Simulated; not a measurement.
Program: an electronic-structure code.

Input:

```yaml
crystal:
  periodic: [false, false, false]
  atoms:
    - { symbol: Ge, position_ang: [-0.582796, -0.177062, 0.803127] }
    - { symbol: H, position_ang: [-1.927979, -0.37304, 1.516335] }
    - { symbol: Ge, position_ang: [2.569851, 0.190703, -0.814453] }
    - { symbol: H, position_ang: [3.27378, -1.185234, -0.646421] }
    - { symbol: H, position_ang: [2.350676, 0.525377, -2.317058] }
    - { symbol: H, position_ang: [3.370918, 1.317601, -0.103132] }
    - { symbol: F, position_ang: [-0.453109, 1.429936, 0.150622] }
    - { symbol: F, position_ang: [-0.408058, -1.307854, -0.507451] }
    - { symbol: F, position_ang: [0.74052, -0.420426, 1.90603] }
magnetization:
  spin_polarized: true
  initial_magnetization: 1
basis:
  gaussian: { orbitals: def2-SVP }
hamiltonian:
  xc: pbe
neb:
  order_check: false
  images: 5
  f_tol: 0.05
  max_iterations: 8
  final_atoms:
    - { symbol: Ge, position_ang: [-0.582796, -0.177062, 0.803127] }
    - { symbol: H, position_ang: [-1.927979, -0.37304, 1.516335] }
    - { symbol: Ge, position_ang: [2.569851, 0.190703, -0.814453] }
    - { symbol: H, position_ang: [3.27378, -1.185234, -0.646421] }
    - { symbol: H, position_ang: [2.350676, 0.525377, -2.317058] }
    - { symbol: H, position_ang: [3.370918, 1.317601, -0.103132] }
    - { symbol: F, position_ang: [-0.453109, 1.429936, 0.150622] }
    - { symbol: F, position_ang: [-0.408058, -1.307854, -0.507451] }
    - { symbol: F, position_ang: [0.74052, -0.420426, 1.90603] }
  initial_path: idpp
```

Launched with:

```bash
$ dft run input.yaml --threads 4 --pin off --max-ram 5120MiB --backend cpu --events-out ev --progress --plain --runs-dir out
```

Question: What happens when this is run?

Answer: The input was rejected before any iteration.

```
Error: invalid value for `neb.final_atoms`: is identical to crystal.atoms — the two endpoints must differ for a path to exist
```

Time and hardware: the PBE/def2-SVP path search behind this (9 atoms in its input) lasted 0.03 s of wall time on 4 threads of Arm Neoverse V2. The host was shared, and the program was a development build.
